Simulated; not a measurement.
Cost and result for the atomization energy of C2H6F2Si (`C[Si](C)(F)F`) (11 atoms, 10 bonds).

Z-matrix (Å, degrees):
```
C
Si 1 1.845
H 1 1.092 2 110.5
H 1 1.093 2 110.9 3 -119.9
H 1 1.093 2 110.9 3 119.9
C 2 1.845 1 115.8 3 180.0
F 2 1.596 1 108.7 3 -57.4
F 2 1.596 1 108.7 3 57.4
H 6 1.092 2 110.5 1 -180.0
H 6 1.093 2 110.9 1 -60.1
H 6 1.093 2 110.9 1 60.1
```

Total charge 0; spin multiplicity 1. All single points use the PBE0-D4/def2-TZVP geometry. Program: an electronic-structure code. All runs use 4 threads of an Arm Neoverse V2 on a shared host. Times are those of one run each, without the atoms' runs, and a repeat can differ threefold. Electronic energies, without spin–orbit coupling; frozen cores. CCSD(T)/CBS adds CCSD(T) − MP2 in def2-TZVPP to the MP2 limit, and its time is that of the two runs behind it. T1 = 0.011.

CCSD(T)/CBS is a level of theory with its own doubt, some kJ/mol a heavy atom from the limit and from the frozen cores, so smaller differences don't rank the functionals.

| level | functions | wall time |
| --- | --- | --- |
| LDA (SPW92)/def2-TZVPP | 250 | 1.1 s |
| BLYP-D4/def2-TZVPP | 250 | 1.6 s |
| PBE-D4/def2-TZVPP (with forces) | 250 | 2.3 s |
| CAM-B3LYP-D4/def2-TZVPP | 250 | 2.9 s |
| r2SCAN-D4/def2-TZVPP (with forces) | 250 | 4.3 s |
| r2SCANh-D4/def2-TZVPP | 250 | 4.4 s |
| PBE-QIDH/def2-TZVPP | 250 | 4.8 s |
| CCSD(T)/def2-SVP | 104 | 4.8 s |
| B97M-V/def2-TZVPP | 250 | 8 s |
| ωB97M-V/def2-TZVPP (with forces) | 250 | 10 s |
| MP2/def2-QZVPP | 478 | 18 s |
| CCSD(T)/def2-TZVPP | 250 | 2.7 min |
| CCSD(T)/CBS(def2) | – | 3 min |

Q: What atomization energy does each give, and how far from CCSD(T)/CBS? (An estimate is asked.)

A: the program gave:
```
                             level  atomization (kcal/mol)  difference from CCSD(T)/CBS  per bond
            LDA (SPW92)/def2-TZVPP                  1192.7                        130.3      13.0
                BLYP-D4/def2-TZVPP                  1052.0                        -10.4      -1.0
   PBE-D4/def2-TZVPP (with forces)                  1069.1                          6.7       0.7
           CAM-B3LYP-D4/def2-TZVPP                  1064.4                          2.0       0.2
r2SCAN-D4/def2-TZVPP (with forces)                  1061.9                         -0.5      -0.1
             r2SCANh-D4/def2-TZVPP                  1056.3                         -6.1      -0.6
               PBE-QIDH/def2-TZVPP                  1053.3                         -9.1      -0.9
                  CCSD(T)/def2-SVP                   997.2                        -65.2      -6.5
                 B97M-V/def2-TZVPP                  1061.9                         -0.5       0.0
  ωB97M-V/def2-TZVPP (with forces)                  1061.8                         -0.6      -0.1
                    MP2/def2-QZVPP                  1071.1                          8.7       0.9
                CCSD(T)/def2-TZVPP                  1036.8                        -25.6      -2.6
                 CCSD(T)/CBS(def2)                  1062.4                          0.0       0.0
```

From r2SCAN to r2SCAN0 (25 % exact exchange), in def2-TZVPP and without D4, the atomization energy moves by −13.8 kcal/mol: exact exchange takes away binding that semilocal exchange gives to molecules. Leaving LDA and LC-ωPBE aside and taking each functional with its dispersion term where it has one, the values, not all of them listed here, spread over 36.6 kcal/mol, from BHLYP-D4 to PBE-D4. LDA lies +128.4 kcal/mol from PBE without D4, its usual overbinding. The D4 term adds +7.6 kcal/mol with B3LYP and +4.0 kcal/mol with PBE0; it sums over pairs of atoms, weighted by their polarisabilities, and B3LYP, whose exchange is more repulsive, gets the larger term.

B3LYP here is the variant with VWN-RPA as its local correlation; programs differ in this.
